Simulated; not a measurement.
All-electron atom: Ra68+ in [Ar] 3d2.

Calculated with a radial shooting solver on a logarithmic mesh with Libxc functionals: non-relativistic Kohn-Sham, LB94 model potential, spin-polarised, spherical densities, point nucleus; open shells are filled with parallel spins first (spin-orbit coupling, left out, can overturn this in heavy ions); relativity is left out, which matters for an element this heavy.

Energy parts (hartree):
| part | energy |
|---|---|
| kinetic | 18001.0725 |
| electron-nucleus | -37714.2231 |
| Hartree | 1929.8469 |
(The LB94 potential has no energy functional, so no total or exchange-correlation energy is given.)

Orbitals (lengths in bohr, moments of r in powers of bohr; <r^-3> diverges for s and p1/2; r(max) is where P^2 peaks; r(90%) holds 90 % of the orbital's charge):
orbital  occ.  eigenvalue (hartree)       <r^4>   r(max)  <r^-3>  r(90%)
1s up       1             -3568.176   3.906e-07  0.01141       -  0.0305
1s down     1             -3568.196   3.906e-07  0.01141       -  0.0305
2s up       1             -769.3142  0.00005894  0.06157       -   0.109
2s down     1             -769.2539  0.00005880  0.06156       -   0.109
2p up       3             -751.5102  0.00003648  0.04767   24900  0.0969
2p down     3             -751.5182  0.00003639  0.04766   24920  0.0968
3s up       1             -309.3775    0.001547   0.1615       -   0.245
3s down     1             -308.7856    0.001552   0.1616       -   0.245
3p up       3             -301.9889    0.001304   0.1507    6389   0.236
3p down     3             -301.3494    0.001309   0.1508    6373   0.236
3d up       2             -290.0753   0.0007708   0.1158    1176   0.208
3d down     0             -289.4659   0.0007721   0.1157    1179   0.208

The highest occupied level is 3d up at -7893.4 eV. The electron density at the nucleus is 4.901e+05 e/bohr^3. The density falls to 0.001 e/bohr^3 at r = 0.51 bohr. Summed over all electrons, <r^2> = 0.3245 bohr^2, which gives a Langevin (diamagnetic) susceptibility term of -0.257 x 10^-6 cm^3/mol. Spin moment in Bohr magnetons: 2. The spin density at the nucleus is 2.20 e/bohr^3 (1s 2.20, 2s -22.49, 3s 22.48).

Cost: the run behind this took 0.19 s (wall time) on one thread (processor not recorded).
